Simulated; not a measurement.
`O/C=[N]/[ZnH]` + `O[SiH3]` → `[SiH3][O][ZnH]` + `N=CO` at 700 K and 1 bar (ligand exchange at a Zn–N bond).

Isolated molecules relaxed with PBE0-D4/def2-TZVP; ΔE leaves out vibrations. CCSD(T)/CBS is the MP2 limit (def2-TZVPP, def2-QZVPP) plus CCSD(T) − MP2 in def2-TZVPP, frozen cores. This one scheme is used for every species. Scalar relativity is left out up to krypton. One conformer a species, not always the lowest.

```
         species  CCSD(T)/CBS energy (Eh)  H − E (kJ/mol)  S (J/(mol·K))
 `O/C=[N]/[ZnH]`              -1948.09320           165.9          389.2
       `O[SiH3]`               -366.69042           144.6          321.7
`[SiH3][O][ZnH]`              -2145.08513           151.0          416.1
          `N=CO`               -169.71775           160.4          306.3
```

H − E and S are ideal-gas, rigid-rotor, harmonic terms from PBE0-D4/def2-TZVP, for one conformer and one mirror image of each species. 1 Eh = 2625.50 kJ/mol, R = 8.31446 J/(mol·K).

Problem. By hand: ΔE, ΔH, ΔS and ΔG.

Solution. ΔE = (-2145.08513) + (-169.71775) − (-1948.09320) − (-366.69042) = -0.01926 Eh = -50.6 kJ/mol. Δ(H − E) = 151.0 + 160.4 − 165.9 − 144.6 = 0.9, so ΔH = -49.7 kJ/mol. ΔS = 416.1 + 306.3 − 389.2 − 321.7 = 11.5 J/(mol·K). ΔG = -49.7 − 700 × (11.5)/1000 = -57.8 kJ/mol.

Problem. By hand: the equilibrium constant, and the temperature at which ΔG would vanish if ΔH and ΔS stayed fixed.

Solution. log₁₀ K = −ΔG/(RT ln 10) = 4.3. ΔH and −TΔS have one sign here, so there is no such temperature.

The number of gas molecules stays the same, so ΔS is small and ΔH decides. A doubt of 5 kJ/mol in ΔE shifts log₁₀ K by 0.4 here. Other conformers and mirror images would add mixing entropy, several J/(mol·K) or more a flexible species. Modes under 60 cm⁻¹, often nearly free rotors, make the harmonic entropy too high. These are equilibria of isolated gas molecules and say nothing of rates. Largest T1 diagnostic: 0.017 (customary marks: 0.02 for closed shells, 0.045 for open ones).

ΔS is within the doubt of such terms, so its sign, and with it that verdict, could turn.

Wall times of runs on species here (6 to 7 atoms): PBE0-D4/def2-TZVPP single point (4 runs), 0.85 to 2 s each on 2 to 4 threads; MP2/def2-QZVPP single point, 4.3 s on 2 threads; CCSD(T)/def2-TZVPP single point (2 runs), 5.5 to 8 s each on 2 threads; PBE0-D4/def2-TZVP relaxation (4 runs), 6 to 27 s each on 2 to 4 threads; PBE0-D4/def2-TZVP vibrational analysis (4 runs), 22 to 69 s each on 2 to 4 threads; CCSD(T)/def2-QZVPP single point, 9.2 min on 2 threads. They ran on Arm Neoverse V2 or Intel Xeon 6975P-C (where recorded). Some hosts were shared, and the program was a development build.
